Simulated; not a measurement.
The numbers below are computed, except where a source is named.
Species: Li III. Configuration: 1s0.75 2s0.25 (fractional occupations, a model configuration).

Level of theory: non-relativistic Kohn-Sham, OLYP, spin-polarised, spherical densities, point nucleus; open shells are filled with parallel spins first (a radial shooting solver on a logarithmic mesh with Libxc functionals).

Energy parts (hartree):
total: -3.70833
kinetic: 3.70833
electron-nucleus: -7.36101
Hartree: 0.65611
exchange-correlation: -0.71175

Orbitals (lengths in bohr, moments of r in powers of bohr; r(max) is where P^2 peaks):
\begin{tabular}{lrrrrrr}
orbital & occ. & eigenvalue (hartree) & <r^4> & <r> & <1/r> & r(max) \\ \hline
1s up & 0.75 & -4.03783 & 0.2704 & 0.4930 & 3.050 & 0.3270 \\
2s up & 0.25 & -0.80656 & 52.75 & 2.193 & 0.6651 & 1.878 \\
\end{tabular}

The highest occupied level is 2s up at -21.948 eV. The density falls to 0.001 e/bohr^3 at r = 2.62 bohr. Spin moment in Bohr magnetons: 1.

Cost: the run behind this needed 0.04 s on one thread (processor not recorded).
